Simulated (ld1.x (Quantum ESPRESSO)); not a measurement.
Po, ultrasoft: configuration errors across variants

- Element: Po (Z = 84)
- Generator: ld1.x (Quantum ESPRESSO) 7.5
- Type: ultrasoft
- Functional: PBE
- Relativity: fully relativistic
- Frozen core: [Xe] 4f14 5d10
- Valence charge: 6
- Reference configuration: 6s2 6p3.5 (charge +0.5)
- Partial waves: 6s (bound): rcut 1.50, rcutus 1.95 bohr; 6s channel at -1.1 Ry: rcut 1.50, rcutus 1.95 bohr; 6p (bound): rcut 1.55, rcutus 2.00 bohr; 6p channel at 2.8 Ry: rcut 1.55, rcutus 2.00 bohr
- Local potential: all-electron potential smoothed inside 1.85 bohr (lloc = -1)
- Core correction: a·sin(br)/r model core, default radius (core density twice the valence density)
- Augmentation charge: built from norm-conserving waves at rcut, not smoothed further

Open shells are filled in proportion to 2j + 1 (rel_dist='average').

All-electron excitation energies from the reference (eV): (1) 6s2 6p4 -3.772; (2) 6s2 6p3 5.614; (3) 6s2 6p2 22.811; (4) 6s1 6p5 7.398; (5) 6s0 6p6 18.870; (6) 6s2 6p0 83.442.

The default core radius of the base comes out at 1.66 bohr.

Tests that are not counted but printed errors over 1 eV. “base”: 6s2 6p1 (solver errors, printed error -1.8 eV). “core correction a·sin(br)/r model core inside 1.28 bohr”: 6s2 6p1 (solver errors, printed error +4.7 eV). “core correction a·sin(br)/r model core inside 1.52 bohr”: 6s2 6p1 (pseudo-atom not self-consistent, printed error -11.0 eV). “core correction a·sin(br)/r model core inside 1.72 bohr”: 6s2 6p1 (solver errors, printed error -64.8 eV).

A true bound ghost makes a file unfit for plane-wave use even where its test errors are small: the radial tests pick states by their node count and pass the ghost by. Where a test does run into it, the solver fails or the error is huge.

Errors AE − PS in meV (a dash: test not solved or not reliable):

```csv
change,(1),(2),(3),(4),(5),(6),bound ghosts
base,-1.3,-2.8,-41,-13,-63,-493,d
core correction none,-0.1,-0.7,-8.4,+50,+201,+103,d
core correction a·sin(br)/r model core inside 0.86 bohr,-1.3,-2.8,-42,-15,-69,-512,d
core correction a·sin(br)/r model core inside 1.28 bohr,-1.3,-2.8,-42,-14,-68,-506,d
core correction a·sin(br)/r model core inside 1.52 bohr,-1.3,-2.8,-41,-14,-68,-499,d
core correction a·sin(br)/r model core inside 1.72 bohr,-1.3,-2.8,-41,-12,-57,-492,d
core correction a·sin(br)/r model core inside 1.94 bohr,-1.4,-2.9,-43,-2.8,-18,-494,d
core correction a·sin(br)/r model core inside 2.14 bohr,-1.6,-3.2,-46,+7.9,+27,-479,d
core correction a·sin(br)/r model core inside 2.30 bohr,-1.7,-3.4,-47,+15,+57,-437,d
```

(1) Give the same row for: core correction a·sin(br)/r model core inside 1.08 bohr.

Results:

(1) -1.3, -2.8, -42, -14, -69, -510; bound ghosts: d. Not counted: 6s2 6p1 (solver errors, printed error -3.0 eV).

Timing: 10 timed runs behind this took 2.2 to 5.1 s of wall time each (median 2.6 s), on one thread (processor not recorded).
